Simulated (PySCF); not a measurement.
Computed structure and properties of [Ce(MeCN)]3+

System: [Ce(MeCN)]3+ (singlet in the valence; each metal's 4f electrons, 1 of them, lie in its core potential, out of spins and levels); start: template (C3v). Method: PySCF 2.14.0, RKS PBE0, Ce lcecp-1-SVP with ECP47, N def2-SVP, C def2-SVP, H def2-SVP; non-relativistic Hamiltonian with scalar-relativistic core potentials where named; density fitting; no spin-orbit coupling.

Input of the relaxation:

```python
mol = gto.M(atom='''
Ce     0.00001     0.00000    -0.89181
N     -0.00003    -0.00000     1.71569
C     -0.00004    -0.00000     2.87569
C     -0.00007    -0.00000     4.33569
H     -1.02775     0.00001     4.69898
H      0.51376    -0.89000     4.69900
H      0.51377     0.88999     4.69900''',
    basis={'Ce': 'lcecp-1-SVP', 'N': 'def2-SVP', 'C': 'def2-SVP', 'H': 'def2-SVP'},
    ecp={'Ce': 'lcecp-1-SVP'},
    charge=3, spin=0)
mf = dft.RKS(mol, xc='PBE0')
mf.grids.atom_grid = (50, 194)  # f atoms: unpruned, at least (60, 302)
mf = mf.density_fit()  # fitting sets: Ce AutoAux, N def2-universal-JKFIT, C def2-universal-JKFIT, H def2-universal-JKFIT
mf.conv_tol = 1e-08; mf.max_cycle = 55
mf.kernel(dm0)  # dm0: converged density of the start geometry
# quasi-Newton relaxation in Cartesian coordinates to a largest gradient under 0.00045 Eh/bohr, steps kept in the point group
```

Run from Python with OMP_NUM_THREADS=2; the lines above give its settings. Where DIIS fails, smearing, a level shift and second-order steps follow.
It took 13 s on 2 threads of Arm Neoverse V2, with other jobs on the host, from the converged density of the start.

Course of the relaxation:

| step | energy above end (eV) | largest force component within the symmetry (eV/Å) |
| --- | --- | --- |
| 0 | 0.6455 | 4.243 |
| 1 | 0.3030 | 2.154 |
| 2 | 0.0290 | 1.491 |
| 3 | 0.0036 | 0.336 |
| 4 | 0.0000 | 0.031 |
| 5 | 0.0000 | 0.009 |

Relaxed geometry (C3v):

```xyz
7

Ce    0.0000    0.0000   -0.5816
N     0.0000    0.0000    1.6719
C     0.0000    0.0000    2.8578
C    -0.0001    0.0000    4.2614
H    -1.0482    0.0000    4.6409
H     0.5240   -0.9077    4.6410
H     0.5240    0.9077    4.6410
```

```csv
contact,Å
Ce1–N2 (MeCN),2.254
```

On the finer grid (75, 302):

The HOMO is -23.79 eV and the LUMO is -18.21 eV. The dipole about the centre of mass is 3.99 D and the set of Mulliken populations of Ce1 outside the core potential is s 2.05, p 6.03, d 0.47, f 0.03. The D3(BJ) dispersion energy (not in the energies) is -0.111 eV.

```
atom  Mulliken (e)  Löwdin (e)  spin (e)
 Ce1          2.42        2.30      0.00
  N2         -0.26       -0.17      0.00
  C3          0.14        0.40      0.00
  C4         -0.03       -0.02      0.00
  H5          0.24        0.16      0.00
  H6          0.24        0.16      0.00
  H7          0.24        0.16      0.00
```

The 4f levels lie in the core potential and are missing. Their spin isn't counted.

A rough frequency check found all modes real, so this is a minimum.

Taking off one MeCN (charge 0, singlet; the rest: singlet) in vacuum, both parts rigid, costs 6.73 eV; the small basis without counterpoise inflates it. Parting with an electron moved from the ligand to the metal can be far cheaper, even downhill.

Rigid scan of MeCN along the line from its metal:

(distance to N2 (Å), energy (eV)): (1.95, 0.992), (2.05, 0.383), (2.15, 0.084), (2.25, 0.000), (2.35, 0.064), (2.45, 0.228), (2.65, 0.718)

One start shape was tried, so this needn't be the lowest isomer.

An lcecp potential fixes the number of 4f electrons, so in runs with it no electron can move into or out of that shell.
